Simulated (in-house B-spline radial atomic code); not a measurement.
Orbital energies and mean radii along the 67-electron series, configuration 1s2 2s2 2p6 3s2 3p6 3d10 4s2 4p6 4d10 4f14 5s2 5p1/2(2) 5p3/2(3). The effective charge is n√(-2ε), a non-relativistic measure. Computed with a B-spline radial code for spherical atoms: Dirac-Hartree-Fock, jj configuration that fills j = l - 1/2 first, finite nuclei.

For ions that NIST doesn't list, the configuration is carried over from the isoelectronic series.

```tsv
ion	Z	energy of 4p3/2 (Eh)	mean radius of 4p3/2 (bohr)	energy of 5p1/2 (Eh)	mean radius of 5p1/2 (bohr)	energy of 5s1/2 (Eh)	mean radius of 5s1/2 (bohr)	energy of 4f5/2 (Eh)	mean radius of 4f5/2 (bohr)	effective charge of 4p3/2
Rf37+	104	-101.96	0.29314	-56.43	0.50133	-60.171	0.49509	-70.292	0.27413	57.12
Db38+	105	-105.79	0.28909	-59.035	0.49154	-62.868	0.48583	-73.46	0.26968	58.182
Sg39+	106	-109.68	0.28514	-61.709	0.48203	-65.633	0.47683	-76.691	0.26537	59.245
Bh40+	107	?	?	?	?	?	?	?	?	?
Hs41+	108	-117.69	0.27752	-67.265	0.46382	-71.373	0.45957	-83.342	0.25717	61.37
Mt42+	109	?	?	?	?	?	?	?	?	?
Ds43+	110	-125.99	0.27026	-73.111	0.44658	-77.399	0.44321	-90.247	0.24948	63.496
Rg44+	111	-130.25	0.26676	-76.147	0.43829	-80.526	0.43534	-93.793	0.2458	64.559
```

Q: Fill in the row of Bh40+.

A: energy of 4p3/2 (Eh): -113.65; mean radius of 4p3/2 (bohr): 0.28128; energy of 5p1/2 (Eh): -64.451; mean radius of 5p1/2 (bohr): 0.4728; energy of 5s1/2 (Eh): -68.467; mean radius of 5s1/2 (bohr): 0.46808; energy of 4f5/2 (Eh): -79.985; mean radius of 4f5/2 (bohr): 0.26121; effective charge of 4p3/2: 60.307.

Q: Fill in the row of Mt42+.

A: energy of 4p3/2 (Eh): -121.81; mean radius of 4p3/2 (bohr): 0.27385; energy of 5p1/2 (Eh): -70.151; mean radius of 5p1/2 (bohr): 0.45508; energy of 5s1/2 (Eh): -74.349; mean radius of 5s1/2 (bohr): 0.45129; energy of 4f5/2 (Eh): -86.763; mean radius of 4f5/2 (bohr): 0.25326; effective charge of 4p3/2: 62.433.

Q: How does the screening of 4p3/2 change?

A: Z less the effective charge goes from 46.88 at Z = 104 to 46.44 at Z = 111.

Timing: 8 timed runs behind this took 0.69 to 1 s of wall time each (median 0.99 s), on one thread (processor not recorded).
